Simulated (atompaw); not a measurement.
**LDA (PW92) PAW (atompaw) dataset for nitrogen (N), non-relativistic all-electron reference.**

```
Element                 : nitrogen
Generator               : atompaw 4.2.0.5
Type                    : PAW
Functional              : LDA (PW92)
Relativity              : non-relativistic
Frozen core             : [He]
Valence charge          : 5
Reference configuration : 2s1 2p4
Partial waves           : 2s (bound): rc 0.95 bohr; 2s channel at -1 Ry: rc 1.45 bohr; 2p (bound): rc 1.45 bohr; 2p channel at 0.35 Ry: rc 1.45 bohr
Local potential         : ultrasoft scheme with l = 2 at 0 Ry, radius 1.05 bohr
Core correction         : smooth core density matched at 0.85 bohr
Augmentation charge     : sinc compensation charge, radius 1.20 bohr; PAW radius 1.45 bohr; waves and projectors: custom polynom2 7 10 vanderbiltortho
```

Does the generator finish with these settings?

No. atompaw 4.2.0.5 stopped with "atompaw: The overlap operator has at least one negative eigenvalue!": the overlap operator built from these waves and projectors is not positive definite.

The atompaw run behind this lasted 0.17 s of wall time on one thread (processor not recorded).
